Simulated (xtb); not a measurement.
xtb input:

```bash
xtb mol.xyz --gfn 2 --ohess tight --chrg 1 --uhf 1
```
mol.xyz:
```
4

Si     0.01900815     0.06462533     0.00283390
O     -0.27274724     1.49913651     0.01895955
H     -1.04008992    -1.01765423     0.02069039
H      1.29716920    -0.53933165     0.05302827
```

### Question
Predict the final energy.

### Answer
-6.30871 Eh (GFN2-xTB).
